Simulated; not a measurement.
Consider the cleavage of the Si–Ge bond: `C[SiH2][GeH2][F]` + `S[SiH](Cl)Cl` → `C[SiH2]S[SiH](Cl)Cl` + `[F][GeH3]`.

Calculated with an electronic-structure code (gas phase, PBE0-D4/def2-TZVP geometries, no zero-point term in ΔE). CCSD(T)/CBS adds triple-zeta CCSD(T) − MP2 to the extrapolated MP2 energy (def2 sets, frozen cores). Functionals use def2-TZVPP. B3LYP here is the variant with VWN-RPA as its local correlation; programs differ in this. For Ge outer-core shells are correlated without core-valence functions, which leaves a few kJ/mol of doubt a bond. Scalar relativity is left out up to krypton. Each species was taken in one conformer, which may not be the lowest.

| level | ΔE (kJ/mol) | difference from CCSD(T)/CBS |
| --- | --- | --- |
| PBE-D4 | -50.8 | 7.9 |
| r2SCAN-D4 | -56.5 | 2.2 |
| B3LYP-D4 | -57.2 | 1.5 |
| ωB97X-V | -57.7 | 1.0 |
| B2PLYP | -53.2 | 5.5 |
| r2SCAN | -54.0 | 4.7 |
| PBE0 | -47.3 | 11.4 |
| HF/def2-TZVPP | -54.9 | 3.8 |
| MP2/def2-TZVPP | -68.1 | -9.4 |
| SCS-MP2/def2-TZVPP | -63.6 | -4.9 |
| CCSD(T)/def2-TZVPP | -57.3 | 1.4 |
| HF/def2-QZVPP | -55.6 | 3.1 |
| MP2/def2-QZVPP | -69.1 | -10.4 |
| SCS-MP2/def2-QZVPP | -65.0 | -6.3 |
| MP2/CBS(def2) | -69.5 | -10.8 |
| CCSD/CBS(def2) | -56.2 | 2.5 |
| CCSD(T)/CBS | -58.7 | 0 |

Largest T1 diagnostic among the species: 0.012.

From PBE to PBE0 (25 % exact exchange), in def2-TZVPP and without D4, ΔE moves by −5.3 kJ/mol. The D4 term adds −13.9 kJ/mol with B3LYP and −8.0 kJ/mol with PBE0; it sums over pairs of atoms, weighted by their polarisabilities, and B3LYP, whose exchange is more repulsive, gets the larger term.

CCSD(T)/CBS has its own doubt, a few kJ/mol and more with outer-core shells, so smaller differences from it don't rank the levels.

Wall-clock times of runs on species here (5 to 12 atoms): PBE-D4/def2-TZVPP single point (4 runs), 1.8 to 2.4 s each on 2 to 4 threads, plus one NVIDIA H100 GPU for one of the runs; PBE0-D4/def2-TZVP vibrational analysis (3 runs), 36 s to 2.4 min each on 2 to 4 threads. They ran on AMD EPYC 7R13 or Arm Neoverse V2 (where recorded). Some hosts and some GPUs were shared, so the times are rough. The program was a development build.
